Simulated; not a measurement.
Results of a calculation; reference values are marked as such.
Species: F4+. Configuration: [He] 2s2 2p1.

Code: a radial shooting solver on a logarithmic mesh with Libxc functionals. Model: non-relativistic Kohn-Sham, exchange-only PBE, spin-polarised, spherical densities, point nucleus; open shells are filled with parallel spins first.

Energy parts (eV):
total: -2504.642
kinetic: 2504.642
electron-nucleus: -5485.260
Hartree: 680.049
exchange: -204.073

Orbitals (lengths in bohr, moments of r in powers of bohr; r(max) is where P^2 peaks; r(90%) holds 90 % of the orbital's charge):
| orbital | occ. | eigenvalue (eV) | r(max) | r(90%) | <r^4> |
|---|---|---|---|---|---|
| 1s up | 1 | -776.1451 | 0.1146 | 0.315 | 0.004553 |
| 1s down | 1 | -774.6626 | 0.1145 | 0.315 | 0.004509 |
| 2s up | 1 | -117.0347 | 0.6962 | 1.30 | 1.182 |
| 2s down | 1 | -113.2327 | 0.7014 | 1.31 | 1.250 |
| 2p up | 1 | -100.0278 | 0.5925 | 1.26 | 1.049 |
| 2p down | 0 | -95.9773 | 0.5990 | 1.28 | 1.136 |
| 3s up | 0 | -39.2382 | 2.033 | 3.19 | 43.97 |

The highest occupied level is 2p up at -100.03 eV. Spin moment in Bohr magnetons: 1. For comparison, the ionisation energy in NIST's Atomic Spectra Database is 114.25 eV (semi-empirical). In exact Kohn-Sham theory the highest level is minus the ionisation energy, but local and semilocal functionals leave it too shallow, through self-interaction and a potential that decays too fast; potentials with the right tail come closer. The density falls to 0.001 e/bohr^3 at r = 2.08 bohr.

Cost: the calculation behind this took 0.06 s of wall time on one thread (processor not recorded).
